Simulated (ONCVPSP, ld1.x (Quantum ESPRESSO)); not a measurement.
# Pseudopotentials across the periodic table

Generated with ld1.x 7.5 (TM, RRKJ, ultrasoft, PAW), atompaw 4.2 or ONCVPSP 4.0.1. The cutoff is in Ry: for ld1.x and atompaw files where the sum of valence levels is converged to 10 mRy in a Bessel basis, for ONCV files where the hardest occupied wave has 1 mHa per electron of residual kinetic energy. The error is the largest all-electron minus pseudo excitation energy over each file’s own test configurations (ionisations up to +4, promotions, holes and added fractions of an electron), all of which were solved. The labels leave out finer settings (local radius, basis sizes, second energies), which also bear on the numbers. Spin-polarised tests are not counted. The rows are a selection from randomly drawn settings: files with unsolved tests, undetermined cutoffs or missed reference levels are left out.

A true bound ghost makes a file unfit for plane-wave use even where its test errors are small: the radial tests pick states by their node count and pass the ghost by.

| element | potential | cutoff (Ry) | largest error (meV) | bound ghosts |
| --- | --- | --- | --- | --- |
| Se | ONCV, PBEsol, scalar-relativistic, rc 0.95/0.95/0.65 (spd), local smoothed, core correction yes, reference 3s2 3p6 3d10 4s2 4p4, qcut 13.3/15.6/20.9, projectors 2/2/2 | 394 | +20 | none |
| Rh | ONCV, revPBE, scalar-relativistic, rc 1.80/1.55/1.55 (spd), local smoothed, core correction yes, reference 4s2 4p6 4d8.5 5s0.5, qcut 6.5/10.7/10.5, projectors 2/1/2 | 72 | -5.3 | none |
| In | ONCV, PBE, non-relativistic, rc 1.40/1.35/1.30 (spd), local smoothed, core correction no, reference 4s2 4p6 4d10 5s2 5p0.75, qcut 9.8/12.7/11.4, projectors 3/2/2 | 97 | -23 | none |
| Te | ONCV, PBE, fully relativistic, rc 1.05/1.15/1.40 (spd), local smoothed, core correction yes, reference 4s2 4p6 4d10 5s2 5p3, qcut 10.9/12/13.4, projectors 2/2/2 | 106 | +1.7 | none |
| Cs | ONCV, PBE, scalar-relativistic, rc 2.80/1.90/2.90 (spd), local smoothed, core correction yes, reference 5s2 5p6 6s1, qcut 4.2/4.5/3.1, projectors 2/3/1 | 18 | -6.3 | none |
| Hf | TM, PBE, non-relativistic, rc 2.65/3.15/2.80/2.50 (spdf), local s, core correction no, reference 5d1 6s0 6p0 | 21 | +1293 | none |
| Po | ONCV, PBE, non-relativistic, rc 1.70/1.85/1.05 (spd), local smoothed, core correction yes, reference 5s2 5p6 5d10 6s2 6p4, qcut 6.6/6.8/10.3, projectors 2/2/2 | 78 | -5.2 | s |
| Es | ONCV, PBE, scalar-relativistic, rc 2.20/1.65/2.25/1.40 (spdf), local smoothed, core correction yes, reference 5f11 6s2 6p6 7s2, qcut 5.8/4.8/4.2/13.6, projectors 2/2/3/2 | 136 | -55 | s, p |

Question: Fill in the row for Po: ONCV, PBEsol, scalar-relativistic, rc 1.90/1.25/1.25 (spd), local smoothed, core correction yes, reference 5p6 5d10 6s2 6p2, qcut 2.8/12.8/6.6, projectors 1/2/2.

Answer: cutoff 107 Ry, largest error +15 meV, bound ghosts: s.

Cost: 9 timed runs behind this took 2.5 to 8.6 s of wall time each (median 5.5 s), on one thread (processor not recorded).
